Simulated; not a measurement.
The numbers below are computed, except where a source is named.
Ionisation of Ra+, [Rn] 7s1, to Ra2+, [Rn], under several functionals. Scalar-relativistic Kohn-Sham, spin-polarised, spherical densities, finite nucleus; open shells are filled with parallel spins first (spin-orbit coupling, left out, can overturn this in heavy ions); a radial shooting solver on a logarithmic mesh with Libxc functionals.

functional         E(Ra+) (hartree)  Exc (hartree)  IE (eV)  -e(HOMO) (eV)  <r> HOMO (bohr)  IE error (eV)
XLYP                    -24965.1683      -438.3630   10.349          7.905            4.276         +0.202
PBEsol                  -24956.4637      -429.7267   10.259          8.033            4.249         +0.112
PBE                     -24962.7545      -435.9852   10.292          7.978            4.279         +0.145
exchange-only B88       -24959.1847      -432.3530    9.873          7.612            4.366         -0.274
MS2 meta-GGA            -24962.2473      -434.4409   10.009          7.994            4.317         -0.138

NIST Atomic Spectra Database: 10.147 eV (measured). Closest: PBEsol. The Delta-SCF values span 0.48 eV, the total energies 8.70 hartree. The highest occupied level is 7s.

Cost: 10 timed runs behind this needed 0.24 to 0.39 s of wall time each (median 0.29 s), on one thread of Arm Neoverse V2. The hosts were shared, so the times are rough.
